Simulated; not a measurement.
Consider the formal exchange of groups at the Sn–B bond: `F[BH][SnH2][SiH3]` + `CC=C(C)C` → `[CH3][SnH2][SiH3]` + `CC(C)=CBF`.

Calculated with an electronic-structure code (gas phase, PBE0-D4/def2-TZVP geometries, no zero-point term in ΔE). CCSD(T)/CBS adds triple-zeta CCSD(T) − MP2 to the extrapolated MP2 energy (def2 sets, frozen cores). DFT in def2-TZVPP. Elements past krypton have def2 core potentials. For Sn outer-core shells are correlated without core-valence functions, which leaves a few kJ/mol of doubt a bond. Each species was taken in one conformer, which may not be the lowest.

Q: Is it downhill or uphill in electronic energy at CCSD(T)/CBS, and by how much? (An estimate is asked.)

A: The calculation gave: Downhill: ΔE = -69.2 kJ/mol.

Q: What do these levels give: PBE-D4, r2SCAN-D4, ωB97X-V, ωB97M-V, B2PLYP, PBE, HF/def2-TZVPP, SCS-MP2/def2-TZVPP, CCSD(T)/def2-TZVPP, MP2/def2-QZVPP, SCS-MP2/def2-QZVPP, HF/CBS(def2)? (Estimate.)

A: The calculation gave: PBE-D4 -63.7, r2SCAN-D4 -71.0, ωB97X-V -66.9, ωB97M-V -69.9, B2PLYP -71.0, PBE -63.5, HF/def2-TZVPP -73.2, SCS-MP2/def2-TZVPP -70.4, CCSD(T)/def2-TZVPP -68.3, MP2/def2-QZVPP -73.0, SCS-MP2/def2-QZVPP -71.2, HF/CBS(def2) -73.5 kJ/mol.

Largest T1 diagnostic among the species: 0.014.

Wall-clock times of runs on species here (10 to 15 atoms): PBE-D4/def2-TZVPP single point (4 runs), 2 to 3.6 s each; CCSD(T)/def2-TZVPP single point (4 runs), 55 s to 18 min each. They ran on 4 threads of Arm Neoverse V1 or Intel Xeon 6975P-C (where recorded). Some hosts were shared with other jobs. The program was a development build.
